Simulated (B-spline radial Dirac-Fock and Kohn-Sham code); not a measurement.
**Form factor and incoherent scattering function of Ac⁵⁺**

System: actinium as Ac⁵⁺, configuration [Xe] 4f14 5d10 6s2 6p4.

Model: relativistic Hartree-Fock (Dirac-Fock) wave functions, averaged over the configuration. Program: a radial finite-basis atomic code. f₀ is the Fourier transform of the spherical electron density, S the Waller-Hartree incoherent function, and s = sin θ/λ.

```tsv
s (Å⁻¹)	f₀	S
0	84.000	0.000
0.05	83.242	0.754
0.1	81.106	2.735
0.15	77.951	5.346
0.2	74.225	8.097
0.25	70.321	10.752
0.3	66.510	13.235
0.35	62.924	15.531
0.4	59.602	17.657
0.45	56.529	19.660
0.5	53.676	21.586
0.6	48.541	25.289
0.7	44.077	28.789
0.8	40.214	32.041
0.9	36.863	35.007
1	33.920	37.658
1.1	31.292	40.001
1.2	28.914	42.082
1.4	24.780	45.713
1.6	21.423	48.918
1.8	18.819	51.845
2	16.874	54.545
2.5	13.857	60.357
3	11.815	64.741
3.5	9.931	67.913
4	8.250	70.291
5	5.989	73.725
6	4.907	76.113
```

f₀ starts at the number of electrons, 84, and has fallen to half at s ≈ 0.75 Å⁻¹. The sum of ⟨r²⟩ over the electrons is 41.82 bohr².

Values without a named source are computed, but for edge energies of neutral atoms, which are taken from tables.
